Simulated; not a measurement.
Species: Ca2+. Configuration: [Ne] 3s1 3p6 4f1 (not the ground configuration). Method: non-relativistic Kohn-Sham, revPBE, spin-polarised, spherical densities, point nucleus; open shells are filled with parallel spins first; computed with a radial shooting solver on a logarithmic mesh with Libxc functionals.

X-ray form factor f0, the Fourier transform of the density (f0(0) = 18):

sin(theta)/lambda (1/angstrom),f0 (electrons)
0.05,17.264
0.1,16.101
0.15,15.082
0.2,13.954
0.25,12.735
0.3,11.560
0.4,9.618
0.5,8.285
0.6,7.400
0.8,6.206
1,5.168
1.25,3.967
1.5,3.010
2,1.901

Cost: the run behind this took 0.2 s of wall time on one thread (processor not recorded).
